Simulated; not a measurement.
Born–Oppenheimer molecular dynamics of CH7Al2NSi (12 atoms, charge 0, multiplicity 1). It starts from a relaxed structure.

Computed with an electronic-structure code, RKS CAM-B3LYP/STO-3G.

| Item | Value |
| --- | --- |
| ensemble | NVT, Nosé–Hoover chain |
| time step | 0.25 fs |
| steps asked | 150 |
| set temperature | 500 K |
| thermostat | time constant 300 fs, chain length 5 |
| seed | 531065 |

First frame:

```xyz
12
Properties=species:S:1:pos:R:3
N -2.006 1.945 1.784
Al -0.949 0.942 0.853
C -0.433 -0.906 0.969
Al 0.469 -0.048 -0.519
Si 1.916 -0.770 -2.156
H -2.194 2.950 1.625
H -2.565 1.634 2.599
H 0.175 -1.231 1.821
H -1.150 -1.708 0.764
H 2.474 0.292 -2.957
H 1.285 -1.660 -3.100
H 3.055 -1.495 -1.647
```

(1) What does the run give?

(2) What happens to the structure?

(3) How do temperature and energy run in time?

Answers

(1) All steps were run.

```json
{"steps done": "150", "time covered": "37.5 fs", "mean temperature over the second half": "278 K", "spread of the potential energy over the second half": "5.3 meV per atom", "mean potential energy of the second half above the start": "24.1 meV per atom"}
```

The conserved energy stayed within 0.067 meV per atom of its start (net change 0.034 meV per atom), so the integration is sound. The mean temperature of the second half is 44 % below the set value. A run of 0.037 ps of so small a system gives no equilibrium averages. Limits of this set-up: minimal basis.

(2) The same pairs are bonded in the first frame and the last. Pairs count as bonded within 1.25 times the sum of covalent radii (0.12 Å more for H–H). Another seed would give other details.

(3) 
```json
{"time (fs)": "0", "T (K)": "500", "potential energy less start (eV)": "0.000", "conserved less start (meV/atom)": "0.00"}
{"time (fs)": "3", "T (K)": "323", "potential energy less start (eV)": "0.229", "conserved less start (meV/atom)": "0.06"}
{"time (fs)": "6", "T (K)": "303", "potential energy less start (eV)": "0.255", "conserved less start (meV/atom)": "0.04"}
{"time (fs)": "9", "T (K)": "246", "potential energy less start (eV)": "0.329", "conserved less start (meV/atom)": "0.04"}
{"time (fs)": "12", "T (K)": "240", "potential energy less start (eV)": "0.337", "conserved less start (meV/atom)": "0.03"}
{"time (fs)": "15", "T (K)": "169", "potential energy less start (eV)": "0.429", "conserved less start (meV/atom)": "0.06"}
{"time (fs)": "18", "T (K)": "260", "potential energy less start (eV)": "0.311", "conserved less start (meV/atom)": "0.03"}
{"time (fs)": "21", "T (K)": "201", "potential energy less start (eV)": "0.388", "conserved less start (meV/atom)": "0.05"}
{"time (fs)": "24", "T (K)": "249", "potential energy less start (eV)": "0.326", "conserved less start (meV/atom)": "0.04"}
{"time (fs)": "27", "T (K)": "286", "potential energy less start (eV)": "0.279", "conserved less start (meV/atom)": "0.05"}
{"time (fs)": "30", "T (K)": "362", "potential energy less start (eV)": "0.179", "conserved less start (meV/atom)": "0.02"}
{"time (fs)": "33", "T (K)": "260", "potential energy less start (eV)": "0.312", "conserved less start (meV/atom)": "0.06"}
{"time (fs)": "36", "T (K)": "312", "potential energy less start (eV)": "0.246", "conserved less start (meV/atom)": "0.03"}
```

Run time: 5.8 min on 1 thread of Arm Neoverse V1 (shared host), peak memory 0.11 GiB.
